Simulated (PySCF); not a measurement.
Two species compared at the same levels of theory.

First species: C4H9FSi.
Atom-mapped SMILES: `[CH3:1]/[C:2]([SiH3:3])=[CH:4]\[CH2:5][F:6]` (hydrogens: H7, H8, H9 on C1; H10, H11, H12 on Si3; H13 on C4; H14, H15 on C5)

Second species: C3H6N2.
Cartesian coordinates in Å at the GFN2-xTB level; atoms count from 1:
```
atom  x, y, z in Å
C1     2.221    0.351   -0.202
C2     1.128   -0.397   -0.071
C3    -0.204    0.098   -0.289
N4    -1.207   -0.678   -0.157
N5    -2.452   -0.207   -0.279
H6     2.163    1.391   -0.480
H7     3.206   -0.047   -0.036
H8     1.192   -1.439    0.207
H9    -0.321    1.153   -0.571
H10   -2.590    0.698   -0.726
H11   -3.130   -0.920   -0.498
```

Levels: wB97X-D/def2-SVPD for dipole moment, HOMO energy, LUMO energy, HOMO–LUMO gap, static isotropic polarisability and electronic spatial extent ⟨r²⟩ about the centre of nuclear charge; TDDFT wB97X-D/def2-SVPD for lowest singlet excitation; TDA wB97X-D/def2-SVPD for lowest triplet excitation (Tamm–Dancoff); GFN2-xTB for rotational constant A and rotational constant C. Geometries: GFN2-xTB. All species are isolated and taken at one optimised geometry, non-relativistic unless stated. Electronic properties by PySCF.

The conformers computed, where there is a choice (atom-mapped SMILES and torsion angles):
- `[CH3:1]/[C:2]([SiH3:3])=[CH:4]\[CH2:5][F:6]`: C2–C4–C5–F6 179°
- `[CH2:1]=[CH:2]/[CH:3]=[N:4]/[NH2:5]`: C1–C2–C3–N4 179°, H–N5–N4–C3 17°, H–N5–N4–C3 158°

Values for the first species:

- Dipole moment: 1.95 D
- HOMO energy: -9.30 eV
- LUMO energy: 1.55 eV
- HOMO–LUMO gap: 10.85 eV
- Lowest singlet excitation: 6.89 eV
- Lowest triplet excitation (Tamm–Dancoff): 4.31 eV
- Static isotropic polarisability: 77.8 au
- Electronic spatial extent ⟨r²⟩ about the centre of nuclear charge: 1064 bohr²
- Rotational constant A: 5.566 GHz
- Rotational constant C: 1.057 GHz

Problem. Estimate the same properties for the second species, and the change in each.

Solution. 
```json
{"property": "dipole moment", "first": "1.95 D", "second": "1.99 D", "second less first": "+0.04 D"}
{"property": "HOMO energy", "first": "-9.30 eV", "second": "-7.93 eV", "second less first": "+1.37 eV"}
{"property": "LUMO energy", "first": "1.55 eV", "second": "0.98 eV", "second less first": "-0.57 eV"}
{"property": "HOMO–LUMO gap", "first": "10.85 eV", "second": "8.91 eV", "second less first": "-1.94 eV"}
{"property": "lowest singlet excitation", "first": "6.89 eV", "second": "5.34 eV", "second less first": "-1.55 eV"}
{"property": "lowest triplet excitation (Tamm–Dancoff)", "first": "4.31 eV", "second": "3.02 eV", "second less first": "-1.29 eV"}
{"property": "static isotropic polarisability", "first": "77.8 au", "second": "63.7 au", "second less first": "-14.1 au"}
{"property": "electronic spatial extent ⟨r²⟩ about the centre of nuclear charge", "first": "1064 bohr²", "second": "542 bohr²", "second less first": "-522 bohr²"}
{"property": "rotational constant A", "first": "5.566 GHz", "second": "35.997 GHz", "second less first": "+30.431 GHz"}
{"property": "rotational constant C", "first": "1.057 GHz", "second": "2.227 GHz", "second less first": "+1.170 GHz"}
```

On the first: No computed singlet falls in the visible range (750 to 380 nm, 1.65 to 3.26 eV); S1 lies 3.63 eV above its blue end. S1 lies 3.96 eV below the HOMO–LUMO gap; its leading configuration is HOMO−1→LUMO, weight 0.93. GFN2-xTB frequencies show an imaginary mode (40i cm⁻¹), so this geometry is no minimum at that level.

On the second: In atomic units the dipole is 0.78 e·bohr (1 au = 2.5417 D). The principal polarisabilities are 37.0, 49.2 and 104.9 au; their mean is the isotropic value.

Run times: of two timed runs behind this (TDDFT wB97X-D/def2-SVPD; inputs of 11 to 15 atoms), the shorter took 12 s of wall time and the longer 56 s, on one thread of Arm Neoverse V2 (where recorded). Some hosts were shared, so the times are rough.
